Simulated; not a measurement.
Results of a calculation; reference values are marked as such.
Ho V, configuration [Xe] 4f9 (the NIST ground configuration).

Code: a radial shooting solver on a logarithmic mesh with Libxc functionals. Model: scalar-relativistic Kohn-Sham, OLYP, spin-polarised, spherical densities, point nucleus; open shells are filled with parallel spins first (spin-orbit coupling, left out, can overturn this in heavy ions).

Energy parts (eV):
total: -343350.23
kinetic: 371381.78
electron-nucleus: -838085.11
Hartree: 130792.16
exchange-correlation: -7439.05

Orbitals (lengths in bohr, moments of r in powers of bohr):
orbital  occ.  eigenvalue (eV)      <r^4>
1s up       1        -55549.51  9.253e-07
1s down     1        -55549.51  9.253e-07
2s up       1        -9343.100  0.0001446
2s down     1        -9343.019  0.0001446
2p up       3        -8283.759  0.0001095
2p down     3        -8283.700  0.0001095
3s up       1        -2132.711   0.005500
3s down     1        -2130.204   0.005482
3p up       3        -1809.058   0.005798
3p down     3        -1806.548   0.005775
3d up       5        -1398.775   0.004564
3d down     5        -1396.863   0.004539
4s up       1        -467.7815     0.1325
4s down     1        -462.6456     0.1327
4p up       3        -360.9002     0.1738
4p down     3        -355.8441     0.1744
4d up       5        -216.6286     0.2647
4d down     5        -211.6196     0.2679
5s up       1         -98.5797      3.971
5s down     1         -96.2216      4.173
5p up       3         -71.3519      7.086
5p down     3         -69.6858      7.513
4f up       7         -58.1653      1.075
4f down     2         -53.5067      1.265

The highest occupied level is 4f down at -53.507 eV. Spin moment in Bohr magnetons: 5. The density falls to 0.001 e/bohr^3 at r = 3.01 bohr.

The run behind this took 0.36 s of wall time on one thread (processor not recorded).
